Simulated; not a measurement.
Reactions of CH$_{3}$GeNS, SMILES `N#C[S][GeH3]`.

Gas-phase electronic energies from the program, PBE0-D4/def2-TZVP geometries. CBS: MP2 limit from def2 TZ/QZ plus the TZ coupled-cluster correction, frozen cores. This one scheme is used for every species. Functionals use def2-TZVPP. Elements past krypton have def2 core potentials. For Ge, Se, Sn outer-core shells are correlated without core-valence functions, which leaves a few kJ/mol of doubt a bond. Scalar relativity is left out up to krypton. Each species was taken in one conformer, which may not be the lowest.

```json
{"reaction": "`N#C[S][GeH3]` + `C[SiH](F)F` → `C[Si](F)(F)C#N` + `[SH][GeH3]`", "revPBE-D4 (kcal/mol)": "-12.4", "ωB97X-V (kcal/mol)": "-15.7", "MP2/CBS(def2) (kcal/mol)": "-15.5"}
{"reaction": "`N#C[S][GeH3]` + `[SiH3][SnH2][Cl]` → `[Cl][SnH2][GeH3]` + `N#CS[SiH3]`", "revPBE-D4 (kcal/mol)": "-4.9", "ωB97X-V (kcal/mol)": "-5.5", "MP2/CBS(def2) (kcal/mol)": "-7.1"}
{"reaction": "`N#C[S][GeH3]` + `CCC#N` → `N#CCCC#N` + `[SH][GeH3]`", "revPBE-D4 (kcal/mol)": "0.6", "ωB97X-V (kcal/mol)": "-2.7", "MP2/CBS(def2) (kcal/mol)": "-1.4"}
{"reaction": "`N#C[S][GeH3]` + `C[Se]C#N` → `C[Se][GeH3]` + `N#CSC#N`", "revPBE-D4 (kcal/mol)": "9.6", "ωB97X-V (kcal/mol)": "10.8", "MP2/CBS(def2) (kcal/mol)": "10.4"}
```

Task: Give the CCSD(T)/CBS values in the same order. (Estimate.)

Result: The calculation gave: -16.6, -6.4, -2.6, 10.1 kcal/mol.

Largest T1 diagnostic: 0.016, for `N#CSC#N`.

Wall-clock times of runs on species here (5 to 10 atoms): revPBE-D4/def2-TZVPP single point (12 runs), 1.1 to 2.9 s each; PBE0-D4/def2-TZVP vibrational analysis (12 runs), 33 s to 2.5 min each. They ran on 2 to 4 threads of various AMD EPYC, Arm Neoverse and Intel Xeon processors (where recorded). Some hosts were shared, so the times are rough. The program was a development build.
